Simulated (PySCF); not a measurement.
## Spinor energies of Bh⁷²⁺ (bohrium, charge +72)

Start: [Ar] 3d10 4s2 4p5; 4p1/2 filled at m_j = -1/2, +1/2; 4p3/2 filled at m_j = -1/2, +1/2, +3/2. Calculated with PySCF 2.14 in an even-tempered Gaussian basis (15 s from 15 bohr⁻², ratio 2.8; 14 p from 20 bohr⁻², ratio 2.8; 9 d from 35 bohr⁻², ratio 2.8; 4 f from 83 bohr⁻², ratio 3): generalised Hartree-Fock with the X2C-1e Hamiltonian and a Gaussian nucleus; spin-orbit coupling (SO) screened by Boettger's factors.

| spinor shell | electrons | ε, screened SO (eV) | weight of nominal j (screened SO) | rms radius, screened SO (bohr) |
| --- | --- | --- | --- | --- |
| 1s1/2 | 2 | -174762.8 | 1.000 | 0.0118 |
| 2s1/2 | 2 | -38815.7 | 1.000 | 0.0483 |
| 2p1/2 | 2 | -37792.6 | 1.000 | 0.0397 |
| 2p3/2 | 4 | -29403.8 | 1.000 | 0.0514 |
| 3s1/2 | 2 | -13689.2 | 1.000 | 0.123 |
| 3p1/2 | 2 | -13235.2 | 1.000 | 0.116 |
| 3p3/2 | 4 | -11131.2 | 1.000 | 0.137 |
| 3d3/2 | 4 | -10475.5 | 1.000 | 0.117 |
| 3d5/2 | 6 | -10088.6 | 1.000 | 0.122 |
| 4s1/2 | 2 | -6532.6 | 1.000 | 0.257 |
| 4p1/2 | 2 | -6342.4 | 1.000 | 0.248 |
| 4p3/2 | 3 | -5631.9 | 1.000 | 0.273 |

```json
{"quantity": "E (hartree)", "screened SO": "-36916.43191"}
{"quantity": "M_J", "screened SO": "3/2"}
{"quantity": "⟨J²⟩", "screened SO": "3.750"}
{"quantity": "⟨L²⟩", "screened SO": "2.382"}
{"quantity": "⟨S²⟩", "screened SO": "1.133"}
```

Each row is a mean over spinors that exchange with the open shell spreads, by up to 20.300 eV (4s1/2).

Breit and QED terms are absent; they matter most for the inner s and p1/2 levels.

Densities and radii are taken from the X2C orbitals without a picture-change correction, which distorts them close to the nucleus.
